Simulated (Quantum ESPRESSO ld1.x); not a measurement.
Species: Cd+. Configuration: [Kr] 4d10 5s1.

Method: scalar-relativistic Kohn-Sham, LDA (Slater exchange, VWN5 correlation), spin-polarised, spherical densities, point nucleus; open shells are filled with parallel spins first; computed with ld1.x of Quantum ESPRESSO 7.5.

Energy parts (eV):
| part | energy |
|---|---|
| total | -152092.20 |
| kinetic | 158222.76 |
| electron-nucleus | -367461.06 |
| Hartree | 61200.84 |
| exchange-correlation | -4054.74 |

Orbitals (lengths in bohr, moments of r in powers of bohr; <r^-3> diverges for s and p1/2; r(max) is where P^2 peaks; r(90%) holds 90 % of the orbital's charge):
orbital  occ.  eigenvalue (eV)      <r^4>  <r^-3>  r(90%)  r(max)
1s up       1       -26502.328  4.077e-06       -  0.0546   0.020
1s down     1       -26502.297  4.077e-06       -  0.0546   0.020
2s up       1        -3942.971  0.0007196       -   0.204   0.112
2s down     1        -3942.963  0.0007196       -   0.204   0.112
2p up       3        -3541.173  0.0005156    4064   0.187   0.089
2p down     3        -3541.162  0.0005156    4064   0.187   0.089
3s up       1         -741.581    0.03324       -   0.529   0.324
3s down     1         -741.559    0.03324       -   0.529   0.324
3p up       3         -609.769    0.03537   735.0   0.538   0.316
3p down     3         -609.747    0.03537   735.0   0.538   0.316
3d up       5         -402.822    0.03325   100.8   0.530   0.265
3d down     5         -402.804    0.03324   100.8   0.530   0.265
4s up       1         -114.751      1.157       -    1.28   0.794
4s down     1         -114.713      1.153       -    1.28   0.794
4p up       3          -75.919      1.774   126.3    1.42   0.846
4p down     3          -75.860      1.761   126.5    1.42   0.846
4d up       5          -20.832      7.973   10.37    2.04   0.985
4d down     5          -20.606      7.577   10.52    2.02   0.977
5s up       1          -13.809      94.07       -    3.86    2.23
5s down     0          -12.971      98.01       -    3.89    2.21

The highest occupied level is 5s up at -13.809 eV. Summed over all electrons, <r^2> = 38.18 bohr^2, which gives a Langevin (diamagnetic) susceptibility term of -30.2 x 10^-6 cm^3/mol. Spin moment in Bohr magnetons: 1.

Timing: the calculation behind this needed 1.9 s (wall time) on one thread (processor not recorded).
